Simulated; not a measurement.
Results of a calculation; reference values are marked as such.
La3+, 54 electrons, occupied as [Kr] 4d8 5s2 5p6 4f2 (not the ground configuration). Code: a radial shooting solver on a logarithmic mesh with Libxc functionals. Model: Dirac Kohn-Sham, revPBE, spin-unpolarised, spherical densities, finite nucleus; open shells fill j = l - 1/2 first; Fermi nuclear charge, rms radius 4.855 fm.

Normalised radial functions P(r) = r R(r) (large component), r in bohr:

```
   r/bohr * 5s1/2, o 5p3/2 (the largest magnitude, 0.967, reaches the edge; | marks zero, & curves that meet)
 0.003729                             o  *
 0.004307                             o  *
 0.004974                             o  *
 0.005745                             o  *
 0.006634                             o   *
 0.007662                             |o  *
 0.008849                             |o  *
  0.01022                             |o  *
   0.0118                             |o  *
  0.01363                             |o  *
  0.01574                             | o *
  0.01818                             | o*
  0.02099                             |  &
  0.02425                             | *o
    0.028                             |*  o
  0.03234                             *   o
  0.03735                           * |    o
  0.04313                          *  |     o
  0.04981                        *    |     o
  0.05753                       *     |     o
  0.06644                      *      |     o
  0.07673                      *      |    o
   0.0879                       *     |  o
   0.1015                         *   |o
   0.1172                            &|
   0.1354                         o   | *
   0.1564                       o     |     *
   0.1806                     o       |        *
   0.2086                    o        |         *
   0.2409                     o       |        *
   0.2782                        o    |     *
   0.3213                            o*
    0.371                       *     |   o
   0.4285                 *           |        o
   0.4948              *              |           o
   0.5715               *             |            o
     0.66                    *        |         o
   0.7622                            *|    o
   0.8803                          o  |        *
    1.017                  o          |                 *
    1.174           o                 |                       *
    1.356      o                      |                          *
    1.566    o                        |                         *
    1.808      o                      |                     *
    2.089         o                   |               *
    2.412              o              |          *
    2.786                   o         |     *
    3.217                       o     |  *
    3.715                          o  |*
    4.291                            o|*
    4.955                            o*
    5.723                             &
    6.609                             &
    7.633                             &
```

5s1/2: eigenvalue -62.931 eV, 4 radial nodes at r = 0.0309, 0.122, 0.323, 0.769 bohr, <r> = 1.52 bohr, 90 % of the charge inside 2.17 bohr. 5p3/2: eigenvalue -44.833 eV, 3 radial nodes at r = 0.111, 0.329, 0.832 bohr, <r> = 1.75 bohr, 90 % of the charge inside 2.53 bohr.

Run time: the calculation behind this took 0.13 s of wall time on one thread (processor not recorded).
